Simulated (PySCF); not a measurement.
Cartesian coordinates (Å):
SMILES: N[SiH2]
```xyz
6

N     -0.8439    -0.0575     0.0908
Si     0.7993    -0.0164    -0.4152
H     -1.4805     0.6871    -0.1415
H     -1.3269    -0.9321     0.2161
H      1.5345    -1.0301     0.3863
H      1.3176     1.3489    -0.1364
```
Charge 0, spin multiplicity 2.

Question: What highest occupied spin orbital, total energy and dipole moment does TPSSh-D3(BJ)/def2-TZVP // CAM-B3LYP-D3(BJ)/def2-TZVP (PySCF 2.14.0) give?

Answer: 
The highest occupied spin orbital is -4.72 eV and the total energy is -346.6787 Ha. The dipole moment is 1.67 D.
